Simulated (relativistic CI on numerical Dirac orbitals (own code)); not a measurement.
## Line list: Electric-dipole lines, Fm LXXX

Calculated at this level of theory: Dirac-Coulomb-Breit CI, KLI orbitals optimised for each configuration, model QED (radiative potential, 1s self-energy scaled to tabulated hydrogen-like ionisation energies), unscaled Slater integrals (own radial code, finite nucleus).

CI space (outside the closed core [Ne]): 3s2.3p6.3d3, 3s2.3p5.3d4, 3s.3p6.3d4, 3s2.3p6.3d2.4s, 3s2.3p6.3d2.4p, 3s2.3p6.3d2.4d, 3s2.3p5.3d3.4s, 3s2.3p6.3d2.4f, 3s2.3p5.3d3.4p, 3s2.3p6.3d.4s.4p, 3s.3p6.3d3.4s, 3s2.3p6.3d2.5s, 3s2.3p6.3d2.5p, 3s.3p6.3d3.4p, 3s2.3p6.3d.4p.4d, 3s2.3p6.3d2.5d, 3p6.3d4.4p, 3s2.3p6.3d2.5f, 3s2.3p6.3d2.6p, 3s2.3p6.3d2.6f, 3p6.3d5, 3p5.3d6, 3p5.3d5.4s, 3s2.3p6.3d.4s2, 3s2.3p6.4s2.4p, 3s2.3p6.4s2.4d, 3s2.3p6.3d.4s.4d, 3s2.3p6.4s.4p.4d, 3s2.3p6.4s.4d2, 3s2.3p5.3d.4s2.4d, 3s2.3p6.3d.4p2, 3s2.3p6.4s.4p2, 3s2.3p6.4p3, 3s2.3p6.4p2.4d, 3s2.3p5.3d.4s.4p2, 3p6.3d4.4s, 3p5.3d4.4s2, 3s.3p6.3d2.4s2, 3s.3p6.3d.4s2.4p, 3s.3p6.3d.4s2.4d. Double excitations out of closed p, d and f shells are left out; levels of such configurations are missing from the list, as are those of other unlisted configurations, and high levels can miss mixing partners. These lack a partner that the ground configuration has and come out too high: 3s2.3p5.3d3.4p.

| λ vac (Å) | Lower | Upper | A (s⁻¹) | gf | Branching (%) |
| --- | --- | --- | --- | --- | --- |
| 2.7753 | 3s2.3p6.3d3 2D_3/2 [1] | 3s2.3p5.3d3.4s 2F°_5/2 [282] | 1.38e+14 | 9.54e-01 | 99.7 |
| 2.7802 | 3s2.3p6.3d3 4F_5/2 [2] | 3s2.3p5.3d3.4s 4G°_7/2 [308] | 1.02e+14 | 9.44e-01 | 89.2 |
| 2.7818 | 3s2.3p6.3d3 2H_9/2 [4] | 3s2.3p5.3d3.4s 2H°_11/2 [321] | 1.13e+14 | 1.57e+00 | 99.7 |
| 6.0768 | 3s2.3p6.3d3 2G_7/2 [5] | 3s2.3p5.3d4 2D°_5/2 [146] | 3.59e+13 | 1.19e+00 | 40.1 |
| 6.1018 | 3s2.3p6.3d3 2H_9/2 [4] | 3s2.3p5.3d4 2F°_7/2 [144] | 5.65e+13 | 2.52e+00 | 64.5 |
| 6.1366 | 3s2.3p6.3d3 2H_11/2 [12] | 3s2.3p5.3d4 2G°_9/2 [167] | 4.82e+13 | 2.72e+00 | 96.6 |
| 6.1593 | 3s2.3p6.3d3 2F_7/2 [15] | 3s2.3p5.3d4 2F°_7/2 [169] | 4.31e+13 | 1.96e+00 | 66.3 |
| 6.1756 | 3s2.3p6.3d3 2H_11/2 [12] | 3s2.3p5.3d4 2H°_11/2 [162] | 5.41e+13 | 3.71e+00 | 75.9 |
| 6.1761 | 3s2.3p6.3d3 2D_3/2 [1] | 3s2.3p5.3d4 4D°_1/2 [137] | 7.65e+13 | 8.75e-01 | 99.9 |
| 6.2011 | 3s2.3p6.3d3 2D_5/2 [7] | 3s2.3p5.3d4 2D°_5/2 [146] | 3.98e+13 | 1.38e+00 | 44.4 |
| 6.2699 | 3s2.3p6.3d3 2H_9/2 [4] | 3s2.3p5.3d4 2H°_9/2 [140] | 2.98e+13 | 1.76e+00 | 83.0 |
| 6.4813 | 3s2.3p5.3d4 2H°_11/2 [23] | 3s.3p6.3d4 2G_9/2 [171] | 4.79e+13 | 3.02e+00 | 60.1 |
| 15.331 | 3s2.3p6.3d3 2H_11/2 [12] | 3s2.3p5.3d4 2G°_9/2 [121] | 5.98e+12 | 2.11e+00 | 94.7 |
| 15.410 | 3s2.3p6.3d3 2D_3/2 [1] | 3s2.3p5.3d4 2D°_3/2 [32] | 5.96e+12 | 8.49e-01 | 99.3 |
| 15.476 | 3s2.3p6.3d3 2H_9/2 [4] | 3s2.3p5.3d4 2H°_9/2 [76] | 5.71e+12 | 2.05e+00 | 86.9 |
| 15.508 | 3s2.3p6.3d3 2D_5/2 [7] | 3s2.3p5.3d4 2D°_5/2 [83] | 5.88e+12 | 1.27e+00 | 90.2 |
| 15.529 | 3s2.3p6.3d3 2G_7/2 [5] | 3s2.3p5.3d4 2G°_7/2 [75] | 4.71e+12 | 1.36e+00 | 73.9 |
| 15.596 | 3s2.3p6.3d3 2D_3/2 [1] | 3s2.3p5.3d4 2F°_5/2 [31] | 5.35e+12 | 1.17e+00 | 99.1 |
| 15.720 | 3s2.3p6.3d3 4F_9/2 [10] | 3s2.3p5.3d4 2H°_9/2 [109] | 4.49e+12 | 1.67e+00 | 89.2 |
| 15.806 | 3s2.3p6.3d3 2H_11/2 [12] | 3s2.3p5.3d4 2H°_11/2 [112] | 4.51e+12 | 2.03e+00 | 92.6 |

Terms are leading LS components. Brackets give the number of a level in order of energy, since labels repeat. The list gives strong lines, with weight on those to low levels, without lines whose two gauges differ by over a factor of 2.5, among the lowest 400 of 3715 levels, so that lines to higher ones, which can be the strongest, are missing. Levels whose partners in the same complex of configurations lie outside the list can be far off, and so can their lines. Rates are taken at the computed energies, electric ones in the length gauge.

At this charge energies of transitions that change n are usually good to better than 1 %, and those within a shell (Δn = 0) to a few per cent.

LS names give the leading component of a level, which can be under half, so a name can repeat, a term be missing and a line seem to break the LS rules.

Cost: the run behind this took 4.4 s on one thread of Arm Neoverse V1. The host was shared, so the time is rough.
